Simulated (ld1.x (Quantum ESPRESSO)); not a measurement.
**Ba TM: all-electron and pseudo phase curves**

Ba (Z = 56), norm-conserving Troullier–Martins (Kleinman–Bylander form), made with ld1.x (Quantum ESPRESSO) 7.5 (PBEsol, fully relativistic). Core [Kr] 4d10, reference 5s2 5p6 5d0 6s1.75 6p0.25. Waves: 5p (bound): rc 2.05 bohr; 5d (bound, empty): rc 4.20 bohr; 5s (bound): rc 1.50 bohr. Local part: the s channel. Core correction: a·sin(br)/r model core inside 1.40 bohr.

Open shells are filled in proportion to 2j + 1 (rel_dist='average').

Occupied shells without a wave of their own: 6p, 6s. They enter only through the test configuration that unscreens the potential, and ld1.x also counts them in the model core charge.

The phase is arctan(r·u′/u) with u = r·R(r), unwrapped; energies in Ry, scanned from -4 to 5 Ry. A pole is an energy at which the radial function vanishes at the test radius. The pseudo phase is shifted by a multiple of π to meet the all-electron one at the reference energy, and phase errors are pseudo minus all-electron; the curves can meet again beyond the range given. Levels narrower than the energy grid can be missing from the lists of poles.

```tsv
channel	radius (bohr)	reference energy (Ry)	poles, all-electron	poles, pseudo	unbroken range about the reference energy with phases within 0.05 rad	phase error 1 Ry above the reference energy (rad)
s	4.57	-2.50	0.42, 3.41	0.40, 3.27	below 1.4	-0.000
p1/2	4.57	-1.50	-1.49, 0.92, 4.04	-1.49, 0.91, 4.00	below 2.1	-0.000
p3/2	4.57	-1.35	-1.33, 1.02, 4.20	-1.33, 1.00, 4.08	below 2.1	-0.001
d3/2	4.57	-0.17	0.02, 2.08	0.02, 2.12	below 0.8	+0.049
d5/2	4.57	-0.16	0.04, 2.11	0.04, 2.14	below 0.9	+0.038
```

ld1.x takes every shell without a wave as core, so the model core holds the 6p, 6s electrons as well and exchange and correlation see them twice. This cancels in the reference configuration, but the file is broken for other ones, and its errors say nothing about a proper core correction.

Phases in the p3/2 channel:

```tsv
E (Ry)	all-electron	pseudo
-4.00	1.456	1.456
-3.76	1.452	1.452
-3.52	1.448	1.448
-3.28	1.443	1.443
-3.04	1.437	1.437
-2.80	1.431	1.431
-2.56	1.423	1.423
-2.32	1.413	1.413
-2.08	1.402	1.402
-1.84	1.386	1.386
-1.60	1.359	1.359
-1.36	-0.860	-0.861
-1.12	-1.777	-1.777
-0.88	-1.825	-1.825
-0.64	-1.888	-1.888
-0.40	-2.000	-2.001
-0.16	-2.289	-2.293
0.08	-3.349	-3.370
0.32	-4.287	-4.296
0.56	-4.542	-4.547
0.80	-4.651	-4.655
1.04	-4.718	-4.722
1.28	-4.770	-4.775
1.52	-4.822	-4.830
1.76	-4.889	-4.903
2.00	-5.003	-5.036
2.24	-5.307	-5.445
2.48	-6.579	-6.914
2.72	-7.431	-7.507
2.96	-7.635	-7.666
3.20	-7.721	-7.739
3.44	-7.770	-7.784
3.68	-7.803	-7.815
3.92	-7.829	-7.840
4.16	-7.850	-7.861
4.40	-7.870	-7.882
4.64	-7.890	-7.904
4.88	-7.911	-7.929
```

Cost: the run behind this took 4.1 s on one thread (processor not recorded).
